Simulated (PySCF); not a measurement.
How methods differ on the ionisation energy of Am⁸⁹⁺

Am⁸⁹⁺ [He] 2s2 2p2 (3P) → Am⁹⁰⁺ [He] 2s2 2p1 (2P), as a difference of total energies. All numbers are calculated (PySCF 2.14, the spin-free X2C one-electron Hamiltonian (Gaussian nucleus), in an uncontracted even-tempered set (18 s from 80 bohr⁻², ratio 2.2; 13 p from 100 bohr⁻², ratio 2.2; 5 d from 380 bohr⁻², ratio 2.4; 5 f from 570 bohr⁻², ratio 2.4; 4 g from 860 bohr⁻², ratio 2.4)). Correlated levels: nothing frozen; virtual orbitals above 40 to 60 times the deepest correlated orbital energy dropped. The calculations carry no spin-orbit coupling.

```
                 method  ionisation energy (eV)
                    UHF                 30403.7
                    LDA                 30391.4
                    PBE                 30400.6
                   PBE0                 30401.6
                 r2SCAN                 30409.7
                  M06-L                 30407.7
                  B97-3                 30399.4
    MP2 (all electrons)                 30404.2
SCS-MP2 (all electrons)                 30403.9
```

Spin-orbit coupling is strong in these open shells (close to jj coupling). The scalar numbers leave it out and a first-order estimate fails, so it can dominate the gap to the real levels.

For this ion Breit and QED terms and the two-electron picture change, all absent here, outweigh the differences among the correlated methods.

For comparison: 33700 ± 300 eV (theoretical estimate listed by NIST; NIST Atomic Spectra Database, ionization energies).
